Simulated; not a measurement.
```yaml
crystal:
  periodic: [false, false, false]
  atoms:
    - {symbol: O, position_ang: [1.858915, -1.946106, -0.313123]}
    - {symbol: C, position_ang: [1.286346, -0.934926, -0.523192]}
    - {symbol: O, position_ang: [0.818067, -0.251604, -1.551314]}
    - {symbol: C, position_ang: [0.644879, 0.299965, -0.128920]}
    - {symbol: Si, position_ang: [-1.129977, 0.389161, 0.492092]}
    - {symbol: H, position_ang: [1.305211, 1.148536, 0.044988]}
    - {symbol: H, position_ang: [-1.830203, 1.497395, -0.202052]}
    - {symbol: H, position_ang: [-1.791435, -0.906404, 0.213940]}
    - {symbol: H, position_ang: [-1.073502, 0.657783, 1.950482]}
basis:
  gaussian: {orbitals: pcseg-2, final_grid: {core_spheres: 20, valence_spheres: 16, degree: 47}}
magnetization: {spin_polarized: true, initial_magnetization: 2}
hamiltonian: {xc: {name: HSE06}, dispersion: d3bj}
output: {forces: true}
```

```sh
$ dft run in.yaml --threads 2 --pin off --events-out ev --progress --plain --max-ram 4352MiB
```

Shortened log:

```
Functional definition: HSE06
1131 factors; their error is unknown
86 factors; integrals over basis functions are off by at most 5.3e-7 eV
mean field evaluation 1: about -14089.7685 eV, gradient 3.7e1 eV
mean field evaluation 2: about -14075.0830 eV, gradient 6.2e1 eV
mean field evaluation 4: about -14095.1666 eV, gradient 1.1e1 eV
mean field evaluation 8: about -14095.8163 eV, gradient 2.4e0 eV
mean field evaluation 16: about -14096.0341 eV, gradient 7.3e-2 eV
mean field evaluation 32: about -14096.0838 eV, gradient 4.7e-5 eV
mean field -14096.08375110 eV, -518.0215231843 hartree, gradient 1.5e-5 eV, S^2 2.009389; 5 other end points of the search recorded, 0 dependent functions left out
reference -14096.08380458 eV, -518.0215251495 hartree; 24, 22 occupied and 186, 188 virtual orbitals, 1131 factors
Total energy: -14096.20085413 eV, -518.0258266413 hartree
Atom 0 at     1.858915    -1.946106    -0.313123 Å, force     3.274931    -6.244041     1.465531 eV/Å
Atom 1 at     1.286346    -0.934926    -0.523192 Å, force    -1.701077     4.123558     0.814591 eV/Å
Atom 2 at     0.818067    -0.251604    -1.551314 Å, force    -1.605598     2.145686    -1.032706 eV/Å
Atom 3 at     0.644879     0.299965    -0.128920 Å, force     0.171818    -0.180709    -1.231816 eV/Å
Atom 4 at    -1.129977     0.389161     0.492092 Å, force    -0.296779    -0.277001    -0.112412 eV/Å
Atom 5 at     1.305211     1.148536     0.044988 Å, force     0.176215     0.259984     0.068148 eV/Å
Atom 6 at    -1.830203     1.497395    -0.202052 Å, force    -0.065698     0.155395     0.039010 eV/Å
Atom 7 at    -1.791435    -0.906404     0.213940 Å, force     0.009365     0.012156     0.009021 eV/Å
Atom 8 at    -1.073502     0.657783     1.950482 Å, force     0.036823     0.004972    -0.019368 eV/Å
Dipole moment:    -0.194769     0.372212     0.258283 e Å
```

It took 23 s on 2 threads of an Arm Neoverse V1 on a shared host, with 0.66 GiB of host memory at the peak.
